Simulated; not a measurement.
Neutral tennessine, 117 electrons, occupied as [Rn] 5f14 6d10 7s2 7p5 (a chosen configuration; the ground configuration is not known). Method: scalar-relativistic Kohn-Sham, Wu-Cohen GGA, spin-polarised, spherical densities, point nucleus; open shells are filled with parallel spins first (spin-orbit coupling, left out, can overturn this in heavy ions); computed with a radial shooting solver on a logarithmic mesh with Libxc functionals.

X-ray form factor f0, the Fourier transform of the density (f0(0) = 117):

sin(theta)/lambda (1/angstrom)  f0 (electrons)
0.05                                   115.290
0.1                                    110.946
0.15                                   105.451
0.2                                     99.818
0.25                                    94.431
0.3                                     89.369
0.4                                     80.220
0.5                                     72.349
0.6                                     65.657
0.8                                     55.057
1                                       47.107
1.25                                    39.760
1.5                                     34.399
2                                       26.637

The calculation behind this took 0.39 s (wall time) on one thread (processor not recorded).
